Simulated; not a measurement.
Po XXXIV, 51 electrons, occupied as [Kr] 4d10 4f5.

Method: non-relativistic Kohn-Sham, PBE, spin-polarised, spherical densities, point nucleus; open shells are filled with parallel spins first (spin-orbit coupling, left out, can overturn this in heavy ions); relativity is left out, which matters for an element this heavy; computed with a radial shooting solver on a logarithmic mesh with Libxc functionals.

Energy parts (eV):
| part | energy |
|---|---|
| total | -547285.75 |
| kinetic | 547202.82 |
| electron-nucleus | -1237831.30 |
| Hartree | 152292.98 |
| exchange-correlation | -8950.25 |

Orbitals (lengths in bohr, moments of r in powers of bohr; r(90%) holds 90 % of the orbital's charge):
| orbital | occ. | eigenvalue (eV) | <r^4> | r(90%) | <r^2> | <1/r> |
|---|---|---|---|---|---|---|
| 1s up | 1 | -84271.18 | 4.734e-07 | 0.0320 | 0.0004336 | 83.45 |
| 1s down | 1 | -84271.20 | 4.734e-07 | 0.0320 | 0.0004336 | 83.45 |
| 2s up | 1 | -15279.68 | 0.00007535 | 0.116 | 0.006710 | 19.70 |
| 2s down | 1 | -15279.21 | 0.00007532 | 0.116 | 0.006709 | 19.70 |
| 2p up | 3 | -14771.46 | 0.00004699 | 0.103 | 0.004941 | 19.74 |
| 2p down | 3 | -14771.19 | 0.00004697 | 0.103 | 0.004940 | 19.74 |
| 3s up | 1 | -4583.032 | 0.002447 | 0.275 | 0.04069 | 7.719 |
| 3s down | 1 | -4574.304 | 0.002439 | 0.275 | 0.04062 | 7.729 |
| 3p up | 3 | -4342.038 | 0.002142 | 0.267 | 0.03730 | 7.675 |
| 3p down | 3 | -4334.180 | 0.002134 | 0.267 | 0.03722 | 7.685 |
| 3d up | 5 | -3893.057 | 0.001396 | 0.241 | 0.02850 | 7.605 |
| 3d down | 5 | -3887.525 | 0.001388 | 0.241 | 0.02842 | 7.614 |
| 4s up | 1 | -1850.321 | 0.04119 | 0.554 | 0.1719 | 3.630 |
| 4s down | 1 | -1841.796 | 0.04145 | 0.555 | 0.1724 | 3.620 |
| 4p up | 3 | -1742.193 | 0.04172 | 0.557 | 0.1715 | 3.566 |
| 4p down | 3 | -1733.591 | 0.04202 | 0.558 | 0.1721 | 3.555 |
| 4d up | 5 | -1544.544 | 0.04126 | 0.558 | 0.1669 | 3.442 |
| 4d down | 5 | -1535.525 | 0.04168 | 0.560 | 0.1677 | 3.430 |
| 4f up | 5 | -1285.460 | 0.03485 | 0.539 | 0.1466 | 3.245 |
| 4f down | 0 | -1274.806 | 0.03548 | 0.542 | 0.1478 | 3.236 |
| 5s up | 0 | -985.8801 | 0.4048 | 0.973 | 0.5506 | 1.990 |
| 5s down | 0 | -982.3031 | 0.4082 | 0.975 | 0.5530 | 1.984 |
| 5p up | 0 | -936.5841 | 0.4337 | 0.992 | 0.5679 | 1.946 |
| 5p down | 0 | -933.0456 | 0.4376 | 0.994 | 0.5705 | 1.940 |

The highest occupied level is 4f up at -1285.5 eV. The density falls to 0.001 e/bohr^3 at r = 1.11 bohr. Virial ratio -V/T = 2.00015.

Run time: the run behind this took 0.15 s (wall time) on one thread (processor not recorded).
